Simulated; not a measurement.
Start from `C=C(I)BC` and change one atom or group to get `C=C(C)BC`.

PBE0-D4/def2-TZVP geometries, multiplicity 1. Each molecule was computed in one conformer, which needn't be the lowest.

Elements past krypton have def2 core potentials.

| property | `C=C(I)BC` |
| --- | --- |
| LUMO energy (PBE/def2-TZVPP) / eV | -3.01 |
| HOMO–LUMO gap (PBE0/def2-TZVPP) / eV | 5.04 |
| HOMO–LUMO gap (PBE/def2-TZVPP) / eV | 3.05 |
| HOMO–LUMO gap (ωB97M-V/def2-TZVPP) / eV | 9.18 |
| HOMO energy (PBE0/def2-TZVPP) / eV | -7.10 |
| LUMO energy (B3LYP/def2-TZVPP) / eV | -2.25 |

Task: What does the change do to each property? (Estimate.)

Result: Computed: 
| property | `C=C(C)BC` | shift |
| --- | --- | --- |
| LUMO energy (PBE/def2-TZVPP) / eV | -2.46 | 0.55 |
| HOMO–LUMO gap (PBE0/def2-TZVPP) / eV | 6.24 | 1.20 |
| HOMO–LUMO gap (PBE/def2-TZVPP) / eV | 4.22 | 1.17 |
| HOMO–LUMO gap (ωB97M-V/def2-TZVPP) / eV | 10.47 | 1.29 |
| HOMO energy (PBE0/def2-TZVPP) / eV | -7.72 | -0.62 |
| LUMO energy (B3LYP/def2-TZVPP) / eV | -1.68 | 0.57 |

With PBE0 the HOMO falls by 0.62 eV and the LUMO rises by 0.59 eV, so the gap widens by about 1.21 eV. PBE moves the HOMO by -0.61 eV and ωB97M-V by -0.72 eV.

B3LYP here is the variant with VWN-RPA as its local correlation; programs differ in this.

Spin–orbit coupling is left out; it splits and shifts lone-pair levels of the heavy atoms by tenths of an eV.

Positive LUMOs are unbound, so they and the gaps depend on the basis.

Wall times of runs on species here (11 to 14 atoms): PBE0-D4/def2-TZVPP single point (2 runs), 2.5 to 2.7 s each; wB97M-V/def2-TZVPP single point (2 runs), 9 to 11 s each; PBE0-D4/def2-TZVP relaxation (2 runs), 41 to 55 s each. They ran on 4 threads of Arm Neoverse V2 or Intel Xeon at 2.6 GHz. The hosts were shared, so the times are rough. The program was a development build.
